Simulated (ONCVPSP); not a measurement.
## Configuration tests for Hg (ONCV)

ONCVPSP 4.0.1 input, shortened (lines: element, Z, core and valence counts, functional; n l f; lmax; l rc ep ncon nbas qcut; lloc lpopt rc5 dvloc0; l nproj debl; icmod fcfact rcfact), LDA (Perdew-Wang 92), fully relativistic:

```
  Hg 80.00   10    5  -001012      upf
    1    0    2.00
    2    0    2.00
    2    1    6.00
    3    0    2.00
    3    1    6.00
    3    2   10.00
    4    0    2.00
    4    1    6.00
    4    2   10.00
    4    3   14.00
    5    0    2.00
    5    1    6.00
    5    2   10.00
    6    0    1.50
    6    1    0.50
    2
    0    1.40    0.00    4    9    6.80
    1    1.50    0.00    4    7    7.20
    2    1.35    0.00    3    7    6.20
    4    5    1.20    0.00
    0    2    0.60
    1    2    3.70
    2    2    3.60
    3    3.75    1.00
```

Open shells are filled in proportion to 2j + 1.

Energies are relative to the spin-unpolarised reference configuration 5s2 5p6 5d10 6s1.5 6p0.5; without spin polarisation the order of configurations can differ from experiment. Not all tests gave a result: 1 of 4 tests not solved or not reliable.

```tsv
valence configuration	charge	ΔE all-electron (eV)	error AE − PS (meV)
5s2 5p6 5d10 6s2 6p0	0	-2.985	-0.3
5s2 5p6 5d10 6s1 6p0	+1	8.067	-0.1
5s1 5p6 5d10 6s2 6p0	+1	122.734	-370
```

Levels in the configuration 5s2 5p6 5d10 6s1 6p0:

```csv
level,all-electron (eV),pseudo (eV)
5s j=1/2,-127.381,-127.407
5p j=3/2,-70.949,-70.957
5p j=1/2,-89.420,-89.433
5d j=5/2,-18.370,-18.370
5d j=3/2,-20.258,-20.258
6s j=1/2,-15.109,-15.110
```

Run time: the ONCVPSP run behind this took 7 s (wall time) on one thread (processor not recorded).
